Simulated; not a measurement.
`CO[SiH2]Br` + silanol → `[SiH3]O[SiH2]Br` + CH₃OH at 400 K and 1 bar (ligand exchange at the Si–O bond).

Isolated molecules relaxed with PBE0-D4/def2-TZVP; ΔE leaves out vibrations. CCSD(T)/CBS is the MP2 limit (def2-TZVPP, def2-QZVPP) plus CCSD(T) − MP2 in def2-TZVPP, frozen cores. This one scheme is used for every species. For Br outer-core shells are correlated without core-valence functions, which leaves a few kJ/mol of doubt a bond. Scalar relativity is left out up to krypton. One conformer a species, not always the lowest.

| species | CCSD(T)/CBS energy (Eh) | H − E (kJ/mol) | S (J/(mol·K)) |
| --- | --- | --- | --- |
| `CO[SiH2]Br` | -2978.70869 | 189.0 | 369.8 |
| `O[SiH3]` | -366.69042 | 120.0 | 276.4 |
| `[SiH3]O[SiH2]Br` | -3229.78766 | 159.7 | 408.9 |
| CH₃OH | -115.61712 | 151.2 | 252.6 |

H − E and S are ideal-gas, rigid-rotor, harmonic terms from PBE0-D4/def2-TZVP, for one conformer and one mirror image of each species. 1 Eh = 2625.50 kJ/mol, R = 8.31446 J/(mol·K).

Task: By hand: ΔE, ΔH, ΔS and ΔG.

Result: ΔE = (-3229.78766) + (-115.61712) − (-2978.70869) − (-366.69042) = -0.00567 Eh = -14.9 kJ/mol. Δ(H − E) = 159.7 + 151.2 − 189.0 − 120.0 = 1.9, so ΔH = -13.0 kJ/mol. ΔS = 408.9 + 252.6 − 369.8 − 276.4 = 15.3 J/(mol·K). ΔG = -13.0 − 400 × (15.3)/1000 = -19.1 kJ/mol.

Task: By hand: the equilibrium constant, and the temperature at which ΔG would vanish if ΔH and ΔS stayed fixed.

Result: log₁₀ K = −ΔG/(RT ln 10) = 2.5. ΔH and −TΔS have one sign here, so there is no such temperature.

TΔS isn't small against ΔH here. A doubt of 5 kJ/mol in ΔE shifts log₁₀ K by 0.7 here. Other conformers and mirror images would add mixing entropy, several J/(mol·K) or more a flexible species. Modes under 60 cm⁻¹, often nearly free rotors, make the harmonic entropy too high. These are equilibria of isolated gas molecules and say nothing of rates. Largest T1 diagnostic: 0.011 (customary marks: 0.02 for closed shells, 0.045 for open ones).

Wall-clock times of runs on species here (6 to 9 atoms): PBE0-D4/def2-TZVPP single point (4 runs), 1 to 4.5 s each on 2 to 4 threads; CCSD(T)/def2-TZVPP single point (4 runs), 2 to 62 s each on 2 to 4 threads, plus one NVIDIA H100 GPU for one of the runs; PBE0-D4/def2-TZVP relaxation (4 runs), 6 to 32 s each on 2 to 4 threads, plus one NVIDIA H100 GPU for one of the runs; CCSD(T)/def2-QZVPP single point, 87 s on 2 threads. They ran on AMD EPYC 7R13 or Intel Xeon Platinum 8488C (where recorded). Some hosts and some GPUs were shared, and the program was a development build.
